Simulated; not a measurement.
CH3FOSi (`FC1O[SiH2]1`) at its PBE0-D4/def2-TZVP geometry, where that method's forces vanish. The species carries charge 0 and has multiplicity 1.

```xyz
7

F     0.3860   -1.1199   -1.5714
C     0.6787   -0.4147   -0.4462
O     0.3732    0.9638   -0.5726
Si   -0.6450    0.2918    0.5823
H     1.7110   -0.6104   -0.1590
H    -2.0609    0.1370    0.1944
H    -0.4430    0.7524    1.9725
```

Problem. What forces (eV/Å) does ωB97M-V/def2-TZVPP give on these atoms? (Estimate.)

Solution. Computed: 
```
F1  -0.077 -0.127 -0.249
C2   0.190 -0.108  0.380
O3  -0.039  0.203 -0.034
Si4 -0.120  0.058  0.060
H5  -0.103  0.040 -0.048
H6   0.182  0.009  0.064
H7  -0.033 -0.075 -0.173
```

Wall time of a run on this molecule: PBE0-D4/def2-TZVP vibrational analysis, 78 s. It ran on 2 threads of Arm Neoverse V1. Shared host; development build.
